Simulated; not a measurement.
Reactions of `[SiH3]O[SiH](S)Cl`.

Computed with an electronic-structure code on PBE0-D4/def2-TZVP structures; ΔE is electronic, products minus reactants. CCSD(T)/CBS is the MP2 limit (def2-TZVPP, def2-QZVPP) plus CCSD(T) − MP2 in def2-TZVPP, frozen cores. This one scheme is used for every species. One conformer a species, not always the lowest.

Problem. Order these by ΔE at CCSD(T)/CBS, lowest first. (Estimate.)
A. `[SiH3]O[SiH](S)Cl` → silanol + `S[Si]Cl`
B. `[SiH3]O[SiH](S)Cl` + NH₃ → `N[SiH](S)Cl` + silanol
C. `[SiH3]O[SiH](S)Cl` + H₂ → `S[SiH2]Cl` + silanol
D. `[SiH3]O[SiH](S)Cl` → `O[SiH](S)Cl` + `[SiH2]`
E. `[SiH3]O[SiH](S)Cl` + HCl → `S[SiH](Cl)Cl` + silanol
F. `[SiH3]O[SiH](S)Cl` + `CO[SiH](N)O` → `CO[SiH](N)O[SiH3]` + `O[SiH](S)Cl`
G. `[SiH3]O[SiH](S)Cl` + silanol → `[SiH3]O[SiH](Cl)O[SiH3]` + H₂S
H. `[SiH3]O[SiH](S)Cl` + CH₃OH → `CO[SiH](Cl)O[SiH3]` + H₂S

Solution. G (-74.7 kJ/mol), H (-56.4 kJ/mol), F (-3.6 kJ/mol), E (+28.8 kJ/mol), B (+58.3 kJ/mol), C (+106.1 kJ/mol), A (+257.8 kJ/mol), D (+338.4 kJ/mol).

Largest T1 diagnostic: 0.014, for `S[Si]Cl`.

Wall-clock times of runs on species here: PBE0-D4/def2-TZVP vibrational analysis (13 runs), 0.15 s to 2.9 min each. They ran on 2 to 4 threads of various AMD EPYC and Arm Neoverse processors (where recorded). Some shared hosts; development build.
